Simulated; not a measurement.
Gas-phase reaction in SMILES: [Zn]([Br])[Br] -> [Zn]([Br])[Br] as doublet, charge +1 + e-

Wanted: adiabatic ionisation energy (0 K, with zero-point energies), in eV. Conventions: six Cartesian d functions in 6-31G* and its kin unless marked 5d; non-relativistic; spin-orbit terms left out; no dispersion term unless named; open shells spin-unrestricted. Ab initio and DFT rows: single points at B3LYP-D3(BJ) geometries, with unscaled harmonic terms from B3LYP/6-31G* (LANL2DZ past Ar) at its own minima. At wB97X-V the cation's solution breaks symmetry: the two bromines carry unequal charges, though the geometry is symmetric. The spin state of an ion or metal species was assumed, not searched.

```tsv
species	coefficient	E at HF/6-31G*, Eh	E at wB97X-V/def2-TZVPD, Eh	zero-point energy, kcal/mol
[Br][Zn][Br]	-1	-6921.84004	-6927.18850	0.94
[Br][Zn][Br] as doublet, charge +1	+1	-6921.46690	-6926.77952	0.72
```

 1 Eh = 27.2114 eV and 1 eV = 23.0605 kcal/mol.

Question: Work the quantity out at each level.

Answer: 
- HF/6-31G*: the sum of coefficient times E is 0.37314 Eh, or 10.154 eV; the thermal terms add -0.010. Result: 10.14 eV.
- wB97X-V/def2-TZVPD: the sum of coefficient times E is 0.40898 Eh, or 11.129 eV; the thermal terms add -0.010. Result: 11.12 eV.
